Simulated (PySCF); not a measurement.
Ionisation energy of Cm⁶⁵⁺ by level of theory

Cm⁶⁵⁺ [Ar] 3d10 4s2 4p1 [4p1/2^1, M_J = 1/2] → Cm⁶⁶⁺ [Ar] 3d10 4s2, as a difference of total energies. All numbers are calculated (PySCF 2.14, the two-component X2C-1e Hamiltonian, in an even-tempered Gaussian basis (15 s from 12 bohr⁻², ratio 2.8; 14 p from 16 bohr⁻², ratio 2.8; 8 d from 29 bohr⁻², ratio 2.8; 4 f from 64 bohr⁻², ratio 3)). Correlated levels: [Ne] frozen; the 76 highest virtual spinors dropped. "Screened" scales the spin-orbit matrix elements by Boettger's factors to mimic the two-electron term; Breit and QED terms are absent.

```
                    method  ionisation energy (eV)
           GHF (spin-free)                  4579.3
          GMP2 (spin-free)                  4580.1
 GHF (screened spin-orbit)                  4869.4
GMP2 (screened spin-orbit)                  4870.0
```

Breit and QED terms and the two-electron picture change are absent.

The spin-free rows lack the spin-orbit shift.

For comparison: 4880 ± 30 eV (theoretical estimate listed by NIST; NIST Atomic Spectra Database, ionization energies).
